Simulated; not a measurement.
Values are calculated unless marked as measured or tabulated.
Fractional charge and spin in the 7s shell of mendelevium: the spin-up occupation runs from 0 to 1 and the spin-down occupation from 0 to 1; the fullest corner is Md, [Rn] 5f(up 6.5, down 6.5) 7s(up 1, down 1). Level of theory: scalar-relativistic Kohn-Sham, LDA (Slater exchange, Perdew-Wang correlation), spin-polarised, spherical densities, point nucleus (a radial shooting solver on a logarithmic mesh with Libxc functionals). Energy (eV) minus the two flat planes that join the four corners (they meet along the diagonal where the two added fractions sum to one electron); zero is where a piecewise linear energy would lie.

down \ up       0     0.5       1
0           0.000  -0.731   0.000
0.5        -0.731   0.182  -0.660
1           0.000  -0.660   0.000

Corners above the fullest one (they belong to Md+ and the next ion): (up 1, down 0) 6.902 eV, (up 0, down 1) 6.902 eV, (up 0, down 0) 20.129 eV. With half an added electron in each spin the energy lies 0.182 eV from the planes, and with half an added electron in spin up alone -0.731 eV. The planes are only a guide here: the flat-plane condition holds for ground states with one frontier orbital, while other shells are open and held unpolarised.

Cost: 6 timed runs behind this took 0.51 to 5.6 s of wall time each (median 0.53 s), on one thread (processor not recorded).
